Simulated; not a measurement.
Nudged elastic band run: BH3OSeSi

input.yaml

```yaml
crystal:
  periodic: [false, false, false]
  atoms:
    - { symbol: Se, position_ang: [-1.342644, 0.746054, -1.632413] }
    - { symbol: Si, position_ang: [0.17691, 0.479842, 0.043592] }
    - { symbol: B, position_ang: [1.303329, -1.080688, 0.214812] }
    - { symbol: O, position_ang: [0.128629, -1.181864, 0.84355] }
    - { symbol: H, position_ang: [-2.381494, 1.321614, -0.736733] }
    - { symbol: H, position_ang: [-0.072476, 1.473094, 1.137771] }
    - { symbol: H, position_ang: [2.248946, -1.826052, 0.083822] }
basis:
  gaussian: { orbitals: def2-SVP }
hamiltonian:
  xc: pbe
  dispersion: d4
neb:
  order_check: false
  images: 9
  f_tol: 0.05
  max_iterations: 60
  final_atoms:
    - { symbol: Se, position_ang: [-1.78148577, 0.32910295, -1.14257308] }
    - { symbol: Si, position_ang: [0.3036515, 1.2071205, -0.89644647] }
    - { symbol: B, position_ang: [0.81310082, -0.35025613, 0.34756724] }
    - { symbol: O, position_ang: [0.67206701, -0.23333633, 1.6982846] }
    - { symbol: H, position_ang: [-2.30838568, 1.342539, -2.1088293] }
    - { symbol: H, position_ang: [1.01211311, -1.01018188, 2.18206022] }
    - { symbol: H, position_ang: [1.350139, -1.35298811, -0.12566221] }
  initial_path:
    images:
      - { positions_ang: [[-1.342644, 0.746054, -1.632413], [0.17691, 0.479842, 0.043592], [1.303329, -1.080688, 0.214812], [0.128629, -1.181864, 0.84355], [-2.381494, 1.321614, -0.736733], [-0.072476, 1.473094, 1.137771], [2.248946, -1.826052, 0.083822]] }
      - { positions_ang: [[-1.4614825, 0.6633588, -1.49767435], [0.14257076, 0.4958776, 0.05858134], [1.25853294, -1.08378733, 0.19797781], [0.1516542, -1.08777012, 0.90925065], [-2.25028396, 1.39608366, -0.9326302], [-0.02793715, 1.2860684, 1.18622422], [2.24814571, -1.73783102, 0.03267153]] }
      - { positions_ang: [[-1.58032099, 0.5806636, -1.36293571], [0.10823153, 0.5119132, 0.07357067], [1.21373688, -1.08688665, 0.18114363], [0.1746794, -0.99367624, 0.9749513], [-2.11907393, 1.47055333, -1.1285274], [0.01660169, 1.09904281, 1.23467744], [2.24734542, -1.64961003, -0.01847894]] }
      - { positions_ang: [[-1.69915949, 0.49796839, -1.22819706], [0.07389229, 0.52794879, 0.08856001], [1.16894082, -1.08998598, 0.16430944], [0.1977046, -0.89958236, 1.04065196], [-1.98786389, 1.54502299, -1.3244246], [0.06114054, 0.91201721, 1.28313066], [2.24654512, -1.56138905, -0.0696294]] }
      - { positions_ang: [[-1.81799798, 0.41527319, -1.09345841], [0.03955306, 0.54398439, 0.10354934], [1.12414475, -1.09308531, 0.14747526], [0.2207298, -0.80548849, 1.10635261], [-1.85665385, 1.61949266, -1.5203218], [0.10567939, 0.72499161, 1.33158388], [2.24574483, -1.47316806, -0.12077987]] }
      - { positions_ang: [[-1.93683648, 0.33257799, -0.95871977], [0.00521382, 0.56001999, 0.11853868], [1.07934869, -1.09618463, 0.13064107], [0.24375501, -0.71139461, 1.17205326], [-1.72544382, 1.69396232, -1.71621901], [0.15021823, 0.53796602, 1.3800371], [2.24494454, -1.38494708, -0.17193034]] }
      - { positions_ang: [[-1.90576634, 0.33188298, -0.99549043], [0.06490136, 0.68944009, -0.08445835], [1.02609912, -0.94699893, 0.17402631], [0.32941741, -0.61578295, 1.27729953], [-1.84203219, 1.62367766, -1.79474106], [0.32259721, 0.22833644, 1.54044173], [2.06598343, -1.37855529, -0.16267671]] }
      - { positions_ang: [[-1.87469619, 0.33118798, -1.03226109], [0.12458889, 0.81886019, -0.28745538], [0.97284955, -0.79781323, 0.21741154], [0.41507981, -0.5201713, 1.3825458], [-1.95862056, 1.55339299, -1.87326312], [0.49497619, -0.08129314, 1.70084635], [1.88702233, -1.37216349, -0.15342309]] }
      - { positions_ang: [[-1.84362605, 0.33049297, -1.06903175], [0.18427643, 0.9482803, -0.49045241], [0.91959997, -0.64862753, 0.26079677], [0.50074221, -0.42455964, 1.48779206], [-2.07520893, 1.48310833, -1.95178518], [0.66735516, -0.39092272, 1.86125097], [1.70806122, -1.3657717, -0.14416946]] }
      - { positions_ang: [[-1.81255591, 0.32979796, -1.10580242], [0.24396396, 1.0777004, -0.69344944], [0.8663504, -0.49944183, 0.304182], [0.58640461, -0.32894798, 1.59303833], [-2.1917973, 1.41282367, -2.03030724], [0.83973414, -0.7005523, 2.0216556], [1.52910011, -1.35937991, -0.13491583]] }
      - { positions_ang: [[-1.78148577, 0.32910295, -1.14257308], [0.3036515, 1.2071205, -0.89644647], [0.81310082, -0.35025613, 0.34756724], [0.67206701, -0.23333633, 1.6982846], [-2.30838568, 1.342539, -2.1088293], [1.01211311, -1.01018188, 2.18206022], [1.350139, -1.35298811, -0.12566221]] }
```

Launched with:

```bash
$ dft run input.yaml --threads 2 --pin off --max-ram 3072MiB --backend cpu --events-out ev --progress --plain --runs-dir out
```

Output, in part (warnings, iteration lines, the closing report on the highest movable image, with atoms numbered from 0):

```
NEB end point (image 0): max|allowed force component| = 4.572e-3 eV/Å (the criterion of neb.relax_end_points is 1.000e-2)
NEB end point (image 10): max|allowed force component| = 1.832e-2 eV/Å (the criterion of neb.relax_end_points is 1.000e-2)
NEB iter   1: max|band force component| = 3.093e2 eV/Å  barrier→ = 45.6373 eV  barrier← = 45.0629 eV  Δτ_max = 0.1982 Å  (321 SCF iters)
NEB iter   2: max|band force component| = 7.020e1 eV/Å  barrier→ = 10.8502 eV  barrier← = 10.2757 eV  Δτ_max = 0.2000 Å  (308 SCF iters)
NEB iter   3: max|band force component| = 4.478e1 eV/Å  barrier→ = 6.5167 eV  barrier← = 5.9423 eV  Δτ_max = 0.1990 Å  (302 SCF iters)
NEB iter   4: max|band force component| = 1.939e1 eV/Å  barrier→ = 2.9931 eV  barrier← = 2.4186 eV  Δτ_max = 0.1959 Å  (305 SCF iters)
NEB iter   5: max|band force component| = 9.670e0 eV/Å  barrier→ = 1.8294 eV  barrier← = 1.2549 eV  Δτ_max = 0.2000 Å  (291 SCF iters)
NEB iter   6: max|band force component| = 3.392e0 eV/Å  barrier→ = 1.6869 eV  barrier← = 1.1125 eV  Δτ_max = 0.1992 Å  (285 SCF iters)
NEB iter   7: max|band force component| = 1.763e0 eV/Å  barrier→ = 1.7393 eV  barrier← = 1.1649 eV  Δτ_max = 0.2000 Å  (289 SCF iters)
NEB iter   8: max|band force component| = 1.618e0 eV/Å  barrier→ = 1.8754 eV  barrier← = 1.3010 eV  Δτ_max = 0.2000 Å  (290 SCF iters)
NEB iter   9: max|band force component| = 1.709e0 eV/Å  barrier→ = 1.8067 eV  barrier← = 1.2322 eV  Δτ_max = 0.1014 Å  (280 SCF iters)
NEB iter  10: max|band force component| = 1.200e0 eV/Å  barrier→ = 1.4110 eV  barrier← = 0.8365 eV  Δτ_max = 0.2000 Å  (267 SCF iters)
NEB iter  11: max|band force component| = 1.011e1 eV/Å  barrier→ = 2.1426 eV  barrier← = 1.5681 eV  Δτ_max = 0.1019 Å  (284 SCF iters)
NEB iter  12: max|band force component| = 3.666e0 eV/Å  barrier→ = 1.6638 eV  barrier← = 1.0894 eV  Δτ_max = 0.2000 Å  (260 SCF iters)
NEB iter  13: max|band force component| = 1.884e0 eV/Å  barrier→ = 1.4944 eV  barrier← = 0.9200 eV  Δτ_max = 0.2000 Å  (286 SCF iters)
NEB iter  14: max|band force component| = 8.251e0 eV/Å  barrier→ = 1.9778 eV  barrier← = 1.4034 eV  Δτ_max = 0.0951 Å  (272 SCF iters)
NEB iter  15: max|band force component| = 1.821e0 eV/Å  barrier→ = 1.5238 eV  barrier← = 0.9494 eV  Δτ_max = 0.1980 Å  (260 SCF iters)
NEB iter  16: max|band force component| = 1.548e0 eV/Å  barrier→ = 1.5606 eV  barrier← = 0.9862 eV  Δτ_max = 0.2000 Å  (285 SCF iters)
NEB iter  17: max|band force component| = 1.335e0 eV/Å  barrier→ = 1.5931 eV  barrier← = 1.0187 eV  Δτ_max = 0.0872 Å  (284 SCF iters)
NEB iter  18: max|band force component| = 6.059e-1 eV/Å  barrier→ = 1.5452 eV  barrier← = 0.9708 eV  Δτ_max = 0.0655 Å  (266 SCF iters)
NEB iter  19: max|band force component| = 8.574e-1 eV/Å  barrier→ = 1.4865 eV  barrier← = 0.9121 eV  CI = image 3  Δτ_max = 0.1970 Å  (267 SCF iters)
NEB iter  20: max|band force component| = 4.923e-1 eV/Å  barrier→ = 1.5791 eV  barrier← = 1.0047 eV  CI = image 3  Δτ_max = 0.0709 Å  (270 SCF iters)
NEB iter  21: max|band force component| = 2.702e-1 eV/Å  barrier→ = 1.5834 eV  barrier← = 1.0089 eV  CI = image 3  Δτ_max = 0.0468 Å  (261 SCF iters)
NEB iter  22: max|band force component| = 2.330e-1 eV/Å  barrier→ = 1.5808 eV  barrier← = 1.0063 eV  CI = image 3  Δτ_max = 0.0981 Å  (266 SCF iters)
NEB iter  23: max|band force component| = 3.520e-1 eV/Å  barrier→ = 1.5796 eV  barrier← = 1.0052 eV  CI = image 3  Δτ_max = 0.0512 Å  (260 SCF iters)
NEB iter  24: max|band force component| = 4.669e-1 eV/Å  barrier→ = 1.5796 eV  barrier← = 1.0052 eV  CI = image 3  Δτ_max = 0.0252 Å  (265 SCF iters)
NEB iter  25: max|band force component| = 1.859e-1 eV/Å  barrier→ = 1.5795 eV  barrier← = 1.0050 eV  CI = image 3  Δτ_max = 0.0503 Å  (266 SCF iters)
NEB iter  26: max|band force component| = 2.163e-1 eV/Å  barrier→ = 1.5795 eV  barrier← = 1.0050 eV  CI = image 3  Δτ_max = 0.0252 Å  (236 SCF iters)
NEB iter  27: max|band force component| = 2.189e-1 eV/Å  barrier→ = 1.5795 eV  barrier← = 1.0050 eV  CI = image 3  Δτ_max = 0.0125 Å  (229 SCF iters)
NEB iter  28: max|band force component| = 3.643e-2 eV/Å  barrier→ = 1.5795 eV  barrier← = 1.0050 eV  CI = image 3  Δτ_max = 0.0000 Å  (482 SCF iters)
Total energy: -75969.32414299 eV, -2791.8211683975 hartree
Atom 0 at    -1.313604     0.519026    -1.697766 Å, force     0.000647     0.000120     0.000142 eV/Å
Atom 1 at     0.352294     0.939373    -0.163710 Å, force    -0.000307     0.000098    -0.000170 eV/Å
Atom 2 at     1.134561    -0.888481     0.256935 Å, force    -0.000615     0.000082     0.000773 eV/Å
Atom 3 at     0.445491    -0.766869     1.380281 Å, force     0.000524    -0.000098    -0.000506 eV/Å
Atom 4 at    -2.271005     1.488992    -1.099155 Å, force    -0.000178    -0.000219     0.000084 eV/Å
Atom 5 at    -0.060426     0.479434     1.406027 Å, force    -0.000049     0.000277    -0.000001 eV/Å
Atom 6 at     1.773890    -1.839474    -0.128211 Å, force    -0.000023    -0.000259    -0.000321 eV/Å
Dipole moment:    -0.068543     0.188650    -0.110584 e Å
```

The run converged. The profile has 2 maxima (images 3, 9) with wells between them (image 7): this band takes more than one step, which may be the mechanism or a detour left from its start path. A vibrational analysis at the climbing image gives one clearly imaginary mode, 1300i cm⁻¹: a first-order saddle point. The orbitals stay closed-shell, which can raise the energy where a bond breaks towards radicals; this wasn't checked here.

Final band (atoms are numbered from 1 in the order of the input):

| image | path coordinate (Å) | energy (eV) | Si2–O4 (Å) | Si2–H6 (Å) | O4–H6 (Å) |
| --- | --- | --- | --- | --- | --- |
| 0 | 0.00 | 0.00 | 1.84 | 1.50 | 2.68 |
| 1 | 0.60 | 0.22 | 1.95 | 1.49 | 2.44 |
| 2 | 1.20 | 0.83 | 2.24 | 1.51 | 2.00 |
| 3 | 1.81 | 1.58 | 2.30 | 1.69 | 1.35 |
| 4 | 2.36 | 0.99 | 2.55 | 2.20 | 1.01 |
| 5 | 2.92 | 0.72 | 2.84 | 2.66 | 0.98 |
| 6 | 3.48 | 0.59 | 3.06 | 3.03 | 0.98 |
| 7 | 4.03 | 0.59 | 3.11 | 3.15 | 0.98 |
| 8 | 4.59 | 0.98 | 3.13 | 3.67 | 0.96 |
| 9 | 5.15 | 0.98 | 2.88 | 3.83 | 0.96 |
| 10 | 5.70 | 0.57 | 2.99 | 3.86 | 0.98 |

Run time: 120 s on 2 threads of AMD EPYC 9R45 96-Core Processor (Zen 5), on a shared host, peak memory 0.16 GiB.
